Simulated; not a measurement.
Program: an electronic-structure code.

Input:

```yaml
crystal:
  periodic: [false, false, false]
  atoms:
    - { symbol: Ga, position_ang: [-0.165717, 0.000234, -0.671336] }
    - { symbol: H, position_ang: [0.139339, -0.001515, 2.450079] }
    - { symbol: Cl, position_ang: [1.865239, -0.000606, -1.497689] }
    - { symbol: H, position_ang: [-1.370394, 0.001454, -1.759639] }
    - { symbol: C, position_ang: [0.05605, -0.00031, 3.563811] }
    - { symbol: F, position_ang: [-0.660569, -1.062174, 3.975219] }
    - { symbol: F, position_ang: [1.275182, -0.058507, 4.125772] }
    - { symbol: F, position_ang: [-0.558929, 1.121324, 3.980783] }
magnetization:
  spin_polarized: true
  initial_magnetization: 1
basis:
  gaussian: { orbitals: def2-SVP }
hamiltonian:
  xc: pbe
neb:
  order_check: false
  images: 5
  f_tol: 0.03
  max_iterations: 8
  final_atoms:
    - { symbol: F, position_ang: [-0.03155648, 1.07910409, 3.89802884] }
    - { symbol: F, position_ang: [0.36352306, -1.06063987, 3.73957433] }
    - { symbol: F, position_ang: [-0.81555629, -0.05250875, 2.19418749] }
    - { symbol: C, position_ang: [0.25603369, 0.08182648, 3.05672069] }
    - { symbol: H, position_ang: [-1.17232822, -1.22125327, -0.61326719] }
    - { symbol: Cl, position_ang: [1.51028031, 0.56731855, -0.20504026] }
    - { symbol: H, position_ang: [1.16663947, 0.29505775, 2.45666549] }
    - { symbol: Ga, position_ang: [-0.69683455, 0.31099502, -0.35986938] }
  initial_path: idpp
```

Run as:

```bash
$ dft run input.yaml --threads 4 --pin off --max-ram 5120MiB --backend cpu --events-out ev --progress --plain --runs-dir out
```

Task: Does this input run?

Result: The program refused the input.

```
Error: 8 input errors — fix all and re-run
  1. invalid value for `neb.final_atoms`: atom 0 is F but atom 0 of crystal.atoms is Ga — the final endpoint must list the same atoms in the same order
  2. invalid value for `neb.final_atoms`: atom 1 is F but atom 1 of crystal.atoms is H — the final endpoint must list the same atoms in the same order
  3. invalid value for `neb.final_atoms`: atom 2 is F but atom 2 of crystal.atoms is Cl — the final endpoint must list the same atoms in the same order
  4. invalid value for `neb.final_atoms`: atom 3 is C but atom 3 of crystal.atoms is H — the final endpoint must list the same atoms in the same order
  5. invalid value for `neb.final_atoms`: atom 4 is H but atom 4 of crystal.atoms is C — the final endpoint must list the same atoms in the same order
  6. invalid value for `neb.final_atoms`: atom 5 is Cl but atom 5 of crystal.atoms is F — the final endpoint must list the same atoms in the same order
  7. invalid value for `neb.final_atoms`: atom 6 is H but atom 6 of crystal.atoms is F — the final endpoint must list the same atoms in the same order
  8. invalid value for `neb.final_atoms`: atom 7 is Ga but atom 7 of crystal.atoms is F — the final endpoint must list the same atoms in the same order
```

Cost: the PBE/def2-SVP path search behind this (8 atoms in its input) lasted 0.03 s of wall time on 4 threads of Arm Neoverse V1. The host was shared, and the program was a development build.
